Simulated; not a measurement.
A set of 12 reactions (group exchange), with CCSD(T)/CBS values in kJ/mol:

```tsv
reaction	ΔE
`C[CH2][Mg][F]` + `CCB(O)O` → `CC(C)B(O)O` + `[CH3][Mg][F]`	-21.4
`[SeH]C1=NC1` + `O[SiH](O)O` → `O[Si](O)(O)[SeH]` + `C1=NC1`	-85.7
`N#C[SiH2][GaH2]` + `[SiH3][SiH3]` → `[SiH3][SiH2][GaH2]` + `N#C[SiH3]`	-7.0
`C[O][GeH]([F])[O]C` + `C=CCC(F)Cl` → `C=C[CH2][Ge]([F])([O]C)[O]C` + `FCCl`	-25.3
`O[SiH2][SiH2][SiH2]Cl` + BH₃ → `B[SiH2][SiH2][SiH2]Cl` + H₂O	63.7
`[SiH3]NCBCl` + `CCO` → `BCN[SiH3]` + `CC(O)Cl`	130.2
`O[Si](O)(Cl)[SiH](F)Cl` + `CC(F)Cl` → `O[Si](O)(Cl)Cl` + `C[C@H](F)[Si@H](F)Cl`	-144.9
`BSC(O)OC` + `C/C=C\C` → `C/C=C\CC` + `BSC(O)O`	-39.9
`BC(F)CCl` + `COC(C)F` → `BOC(C)F` + `CC(F)CCl`	-208.9
`F[SiH](F)Cl` + BH₃ → `B[SiH](F)Cl` + H–F	169.2
`Cl[SiH2][SiH2][GeH3]` + `OC(F)(F)F` → `O[C](F)(F)[GeH3]` + `F[SiH2][SiH2]Cl`	-77.1
`CC[SiH](Cl)OC` + `FI` → `CO[SiH](Cl)I` + `CCF`	-159.5
```

Calculated with an electronic-structure code (gas phase, PBE0-D4/def2-TZVP geometries, no zero-point term in ΔE). CCSD(T)/CBS adds triple-zeta CCSD(T) − MP2 to the extrapolated MP2 energy (def2 sets, frozen cores). This one scheme is used for every species. Double bonds are as drawn, so ΔE can hold a change between cis and trans. DFT in def2-TZVPP. B3LYP here is the variant with VWN-RPA as its local correlation; programs differ in this. def2 core potentials past Kr. For Ga, Ge, I, Mg, Se outer-core shells are correlated without core-valence functions, which leaves a few kJ/mol of doubt a bond. Scalar relativity is left out up to krypton. Each species was taken in one conformer, which may not be the lowest. Close contacts that the SMILES don't draw, and that count in the energies: Cl···B 2.10 Å in `B[SiH2][SiH2][SiH2]Cl`.

Task: Give the mean, mean absolute and largest difference (level minus CCSD(T)/CBS, kJ/mol) for: r2SCAN-D4, PBE0-D4, B3LYP-D4, ωB97X-V, B2PLYP, PBE, r2SCAN, PBE0, B3LYP, MP2/def2-TZVPP, MP2/def2-QZVPP, SCS-MP2/def2-QZVPP, HF/CBS(def2), MP2/CBS(def2). (Best estimate.)

Result: Computed: 
| level | mean | mean absolute | largest |
| --- | --- | --- | --- |
| r2SCAN-D4 | 2.0 | 4.7 | 14.5 |
| PBE0-D4 | 0.8 | 8.1 | 25.1 |
| B3LYP-D4 | 3.9 | 4.8 | 8.7 |
| ωB97X-V | 3.6 | 4.2 | 8.8 |
| B2PLYP | 3.9 | 4.8 | 17.9 |
| PBE | 2.7 | 11.0 | -25.8 |
| r2SCAN | 2.3 | 4.8 | 13.6 |
| PBE0 | 1.9 | 7.8 | 22.5 |
| B3LYP | 6.1 | 7.3 | 22.7 |
| MP2/def2-TZVPP | -0.9 | 5.0 | -18.0 |
| MP2/def2-QZVPP | -1.7 | 4.5 | -13.0 |
| SCS-MP2/def2-QZVPP | 1.8 | 5.2 | 19.7 |
| HF/CBS(def2) | 10.0 | 14.8 | 85.6 |
| MP2/CBS(def2) | -2.7 | 4.3 | -13.8 |

The largest T1 diagnostic in the set is 0.014, for `BSC(O)O` (customary mark 0.02).

CCSD(T)/CBS is a level of theory with its own doubt, and the functionals carry their triple-zeta basis error, so these figures describe this set and don't rank the functionals.

Wall-clock times of runs on species here (2 to 20 atoms): PBE0-D4/def2-TZVPP single point (47 runs), 0.15 to 38 s each on 2 to 5 threads, plus one NVIDIA H100 GPU for 6 of the runs; r2SCAN-D4/def2-TZVPP single point (47 runs), 0.45 to 30 s each on 2 to 5 threads, plus one NVIDIA H100 GPU for 6 of the runs; wB97X-V/def2-TZVPP single point (47 runs), 0.4 to 16 s each on 2 to 5 threads, plus one NVIDIA H100 GPU for 6 of the runs; MP2/def2-QZVPP single point (39 runs), 3.2 to 38 s each on 2 to 5 threads, plus one NVIDIA H100 GPU for 6 of the runs; PBE0-D4/def2-TZVP relaxation (46 runs), 0.76 s to 2.6 min each on 2 to 5 threads, plus one NVIDIA H100 GPU for 6 of the runs; PBE0-D4/def2-TZVP vibrational analysis (32 runs), 0.8 s to 4.9 min each on 2 to 4 threads. They ran on various AMD EPYC, Arm Neoverse and Intel Xeon processors (where recorded). Some hosts and some GPUs were shared, and the program was a development build.
